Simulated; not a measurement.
The structure below was handed to an optimiser as a first guess. O3Zr, start arrangement: rhombus, atoms in the order O-O-Zr-O.

```xyz
4

O      0.0000     1.0083     0.0000
O      1.7544     0.0000     0.0000
Zr     0.0000    -1.0083     0.0000
O     -1.7544     0.0000     0.0000
```
Charge 0, spin multiplicity 1.

**Question.** Describe the outcome of relaxing it with B3LYP (VWN5)-D3(BJ)/def2-TZVP with def2 ECPs, restricted.

**Answer.** After 6 energy evaluations the energy has fallen by 23.2 kcal/mol and the network of the start is kept, and the end is planar, 3 bonds (3 O with 1 neighbour, 1 Zr with 3 neighbours). The end point (C2v): saddle of order 2, 638i, 108i cm⁻¹. The lowest imaginary mode moves mainly O1, O2, O4. The symmetry of the start probably held the run here.
Pushed off the saddle, the structure relaxes by a further 49.7 kcal/mol and now the atoms rearrange to a network that is planar, 4 bonds (1 O with 1 neighbour, 2 O with 2 neighbours, 1 Zr with 3 neighbours). Newly counted as bonds: O1–O4 (2.06 → 1.49 Å). The end point (Cs): first-order saddle, 188i cm⁻¹. The lowest imaginary mode moves mainly O4, O2, O1.
Pushed off the saddle, the structure relaxes by a further 16.4 kcal/mol and now the bonds are those of the previous point: three-dimensional, 4 bonds (1 O with 1 neighbour, 2 O with 2 neighbours, 1 Zr with 3 neighbours) (now against before: O–Zr 1.76/1.97 against 1.78/1.90/2.12 Å; sorted bond angles differing by up to 37°; O–O–Zr–O torsions 101° against 0/180°). The end point (Cs): minimum.

Final geometry:
Distances (Å): O1–Zr3 1.967, O1–O4 1.493, O2–Zr3 1.763, Zr3–O4 1.966; angles (°): Zr3–O1–O4 67.7, O1–Zr3–O2 114.3, O1–Zr3–O4 44.6, O2–Zr3–O4 114.2, O1–O4–Zr3 67.7.

Spin–orbit coupling is left out, which matters for heavy atoms. The multiplicity was held at 1; other spin states were not compared, and one may lie lower. Bonds are judged by distance (1.2 times the sum of covalent radii, 1.32 for bridging hydrogen, 1.5 where pieces are held stiffly; atoms across a flat four-ring of two O, N, S or halogen bridges, and doubly bridged s-block atoms, are not joined).
